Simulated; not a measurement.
Reactions of BH7O2Si2, SMILES `OBO[SiH2][SiH3]`.

Gas-phase electronic energies from the program, PBE0-D4/def2-TZVP geometries. CCSD(T)/CBS adds triple-zeta CCSD(T) − MP2 to the extrapolated MP2 energy (def2 sets, frozen cores). This one scheme is used for every species, atoms too. DFT in def2-TZVPP. B3LYP here is the variant with VWN-RPA as its local correlation; programs differ in this. No spin–orbit coupling; open shells (•) take unrestricted orbitals. Spin–orbit coupling would lower the free atoms: a little for B, O, Si. Bonds to Br are less sure, by a few kJ/mol each and by 10 to 20 or more in all where they break to atoms, as the def2 sets lack core-valence functions. Scalar relativity is left out up to krypton. One conformer a species, not always the lowest.

```json
{"reaction": "`OBO[SiH2][SiH3]` + `CBO` → `CBO[SiH2][SiH3]` + `OBO`", "PBE0-D4 (eV)": "0.09", "B3LYP-D4 (eV)": "0.08", "PBE-D4 (eV)": "0.09", "CCSD(T)/CBS(def2) (eV)": "0.09"}
{"reaction": "`OBO[SiH2][SiH3]` + HBr → `[SiH3][SiH2]Br` + `OBO`", "PBE0-D4 (eV)": "-0.20", "B3LYP-D4 (eV)": "-0.08", "PBE-D4 (eV)": "-0.20", "CCSD(T)/CBS(def2) (eV)": "-0.13"}
{"reaction": "`OBO[SiH2][SiH3]` → `[SiH3]OBO[SiH3]`", "PBE0-D4 (eV)": "-0.73", "B3LYP-D4 (eV)": "-0.93", "PBE-D4 (eV)": "-0.64", "CCSD(T)/CBS(def2) (eV)": "-0.94"}
{"reaction": "`OBO[SiH2][SiH3]` + CH₃OH → `COBO` + `O[SiH2][SiH3]`", "PBE0-D4 (eV)": "0.00", "B3LYP-D4 (eV)": "0.00", "PBE-D4 (eV)": "-0.02", "CCSD(T)/CBS(def2) (eV)": "0.01"}
{"reaction": "`OBO[SiH2][SiH3]` → `OB([SiH3])O[SiH3]`", "PBE0-D4 (eV)": "0.23", "B3LYP-D4 (eV)": "0.19", "PBE-D4 (eV)": "0.23", "CCSD(T)/CBS(def2) (eV)": "0.19"}
{"reaction": "`OBO[SiH2][SiH3]` + H–F → `FBO[SiH2][SiH3]` + H₂O", "PBE0-D4 (eV)": "-0.12", "B3LYP-D4 (eV)": "-0.16", "PBE-D4 (eV)": "-0.12", "CCSD(T)/CBS(def2) (eV)": "-0.14"}
{"reaction": "`OBO[SiH2][SiH3]` → B• + 7 H• + 2 O• + 2 Si•", "PBE0-D4 (eV)": "44.07", "B3LYP-D4 (eV)": "44.50", "PBE-D4 (eV)": "44.63", "CCSD(T)/CBS(def2) (eV)": "44.59"}
{"reaction": "`OBO[SiH2][SiH3]` + CH₃SH → `CS[SiH2][SiH3]` + `OBO`", "PBE0-D4 (eV)": "0.14", "B3LYP-D4 (eV)": "0.26", "PBE-D4 (eV)": "0.10", "CCSD(T)/CBS(def2) (eV)": "0.24"}
```

Largest T1 diagnostic: 0.014, for B•.

Wall times of runs on species here (2 to 14 atoms): PBE-D4/def2-TZVPP single point (16 runs), 0.2 to 3.7 s each; B3LYP-D4/def2-TZVPP single point (16 runs), 0.25 to 8.5 s each; PBE0-D4/def2-TZVP relaxation (16 runs), 0.76 s to 3.9 min each; PBE0-D4/def2-TZVP vibrational analysis (12 runs), 0.8 s to 4.1 min each. They ran on 2 to 4 threads of various AMD EPYC, Arm Neoverse and Intel Xeon processors (where recorded). Some hosts were shared, so the times are rough. The program was a development build.
